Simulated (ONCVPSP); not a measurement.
**polonium (Po): what ONCVPSP 4.0.1 does with a changed input**

Command:

```bash
oncvpsp.x < Po.dat > Po.out
```

Input:

```
# ATOM AND REFERENCE CONFIGURATION
# atsym  z   nc   nv     iexc    psfile
  Po 84.00   10    5        2      upf
#
#   n    l    f
    1    0    2.00
    2    0    2.00
    2    1    6.00
    3    0    2.00
    3    1    6.00
    3    2   10.00
    4    0    2.00
    4    1    6.00
    4    2   10.00
    4    3   14.00
    5    0    2.00
    5    1    6.00
    5    2   10.00
    6    0    2.00
    6    1    4.00
#
# PSEUDOPOTENTIAL AND OPTIMIZATION
# lmax
    2
#
#   l,   rc,      ep,       ncon, nbas, qcut
    0    1.30    0.00    4    9   11.70
    1    1.50    0.00    4    7    9.10
    2    1.75    0.00    5   10   10.50
#
# LOCAL POTENTIAL
# lloc, lpopt,  rc(5),   dvloc0
    4    4    1.15    0.00
#
# VANDERBILT-KLEINMAN-BYLANDER PROJECTORs
# l, nproj, debl
    0    3    0.80
    1    2    1.30
    2    2    3.90
#
# MODEL CORE CHARGE
# icmod, fcfact, rcfact
    4    0.75    0.00
#
# LOG DERIVATIVE ANALYSIS
# epsh1, epsh2, depsh
   -8.00    5.00    0.04
#
# OUTPUT GRID
# rlmax, drl
    6.00    0.01
#
# TEST CONFIGURATIONS
# ncnf
    4
# nvcnf
#   n    l    f
    5
    5    0    2.00
    5    1    6.00
    5    2   10.00
    6    0    2.00
    6    1    3.00
#
    5
    5    0    2.00
    5    1    6.00
    5    2   10.00
    6    0    2.00
    6    1    2.00
#
    5
    5    0    2.00
    5    1    6.00
    5    2   10.00
    6    0    2.00
    6    1    1.00
#
    5
    5    0    2.00
    5    1    6.00
    5    2    9.00
    6    0    2.00
    6    1    4.00
#
```

This is an input that runs to its end, with one change: iexc set to 2.

How does the run end?

The program runs through. Ghost flags: GHOST(+) s at 1046.8 eV; the largest excitation error among the 4 tests with output is 27.2 meV, against 26.9 meV for the unchanged input.

```
   4   2 10.0000  -17.42028505
   4   3 14.0000   -6.93575545
   5   0  2.0000   -6.86692691   -6.86606597    8.61D-04
   5   1  6.0000   -4.43348253   -4.43385515   -3.73D-04
   5   2  9.0000   -1.71824320   -1.71835907   -1.16D-04
   6   0  2.0000   -1.01303309   -1.01286648    1.67D-04
   6   1  4.0000   -0.53652051   -0.53647613    4.44D-05

    Total energies and differences
      AE_ref= -2.21805587D+04  AE_tst= -2.21790922D+04  dif=  1.47D+00
      PS_ref= -2.40769021D+02  PS_tst= -2.39301769D+02  dif=  1.47D+00
      PSP excitation error= -7.11D-04
```

Run times: of two timed runs behind this, the shorter needed 11 s of wall time and the longer 19 s, on one thread (processor not recorded).
